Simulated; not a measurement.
Reactions of BF2I (`FB(F)I`).

Gas-phase electronic energies from the program, PBE0-D4/def2-TZVP geometries. CCSD(T)/CBS adds triple-zeta CCSD(T) − MP2 to the extrapolated MP2 energy (def2 sets, frozen cores). This one scheme is used for every species. Functionals use def2-TZVPP. B3LYP here is the variant with VWN-RPA as its local correlation; programs differ in this. def2 core potentials past Kr. For Br, I, Se outer-core shells are correlated without core-valence functions, which leaves a few kJ/mol of doubt a bond. Scalar relativity is left out up to krypton. Each species was taken in one conformer, which may not be the lowest.

```csv
reaction,ωB97M-V (kcal/mol),MP2/CBS(def2) (kcal/mol),PBE0-D4 (kcal/mol),B3LYP-D4 (kcal/mol)
`FB(F)I` + H₂O → `OB(F)F` + HI,-20.5,-17.0,-19.2,-20.6
`FB(F)I` + H₂Se → `FB(F)[SeH]` + HI,-1.4,-0.7,-1.6,-1.6
`FB(F)I` + HBr → `FB(F)Br` + HI,-4.3,-3.3,-3.9,-4.1
`FB(F)I` + `O[SiH3]` → `FB(F)O[SiH3]` + HI,-20.8,-18.1,-19.3,-21.3
`FB(F)I` + `CC(=O)O` → `CC(=O)OB(F)F` + HI,-10.1,-7.5,-8.4,-10.5
```

Task: Give the CCSD(T)/CBS values in the same order. (An estimate is asked.)

Result: Computed: -18.9, -1.5, -3.9, -20.1, -9.6 kcal/mol.

Largest T1 diagnostic: 0.015, for `CC(=O)O`.

Wall-clock times of runs on species here (2 to 10 atoms): PBE0-D4/def2-TZVPP single point (12 runs), 0.2 to 7.5 s each; PBE0-D4/def2-TZVP vibrational analysis (12 runs), 0.8 s to 2.7 min each. They ran on 2 to 4 threads of various AMD EPYC, Arm Neoverse and Intel Xeon processors (where recorded). Some hosts were shared, and the program was a development build.
